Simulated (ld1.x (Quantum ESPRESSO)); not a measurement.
silver (Ag): PAW pseudisation with LDA (PZ), scalar-relativistic reference atom.

| Property | Result |
| --- | --- |
| Element | Ag (Z = 47) |
| Generator | ld1.x (Quantum ESPRESSO) 7.5 |
| Type | PAW |
| Functional | LDA (PZ) |
| Relativity | scalar-relativistic |
| Frozen core | [Ar] 3d10 |
| Valence charge | 19 |
| Reference configuration | 4s2 4p6 4d10 5s1 5p0 |
| Partial waves | 4s (bound): rcut 1.46, rcutus 1.72 bohr; 5s (bound): rcut 1.46, rcutus 1.72 bohr; 4p (bound): rcut 1.90, rcutus 2.32 bohr; 5p (bound, empty): rcut 1.90, rcutus 2.32 bohr; 4d (bound): rcut 1.40, rcutus 1.54 bohr; 4d channel at -0.1 Ry: rcut 1.40, rcutus 1.54 bohr |
| Local potential | all-electron potential smoothed inside 1.34 bohr (lloc = -1) |
| Core correction | a·sin(br)/r model core inside 0.90 bohr |
| Augmentation charge | BESSEL, radius 1.60 bohr |

All-electron outer shells of the reference configuration (LDA (PZ), scalar-relativistic, ld1.x):

| shell | level (eV) | outermost node (bohr) | outermost maximum (bohr) |
| --- | --- | --- | --- |
| 3p | -557.22 | 0.15 | 0.32 |
| 3d | -358.91 | – | 0.27 |
| 4s | -95.08 | 0.44 | 0.82 |
| 4p | -58.67 | 0.44 | 0.87 |
| 4d | -7.66 | 0.43 | 1.04 |
| 5s | -4.72 | 1.11 | 2.49 |
| 5p | -0.85 | 1.25 | 3.67 |

What the tests gave:

| Property | Result |
| --- | --- |
| Cutoffs needed | 50 Ry and 80 Ry (the cutoffs (Ry, on a coarse ladder) from which the occupation-weighted sum of valence levels, in a spherical-Bessel basis at the reference potential, stays within 10 and 1 mRy of its value at 400 Ry) |
| Ghost test | no extra level below or beside the all-electron valence levels (s, p, d, f tested) (spherical-Bessel basis up to 400 Ry, 20 bohr box) |
| Largest excitation error | +91 meV (all-electron minus pseudo) for 4s2 4p6 4d9 5s2 5p0, out of 7 test configurations |
| Lowest eigenvalue of the overlap operator | 0.02 (s channel) |

Generation and tests took about 2.7 s on one core of a shared server CPU.
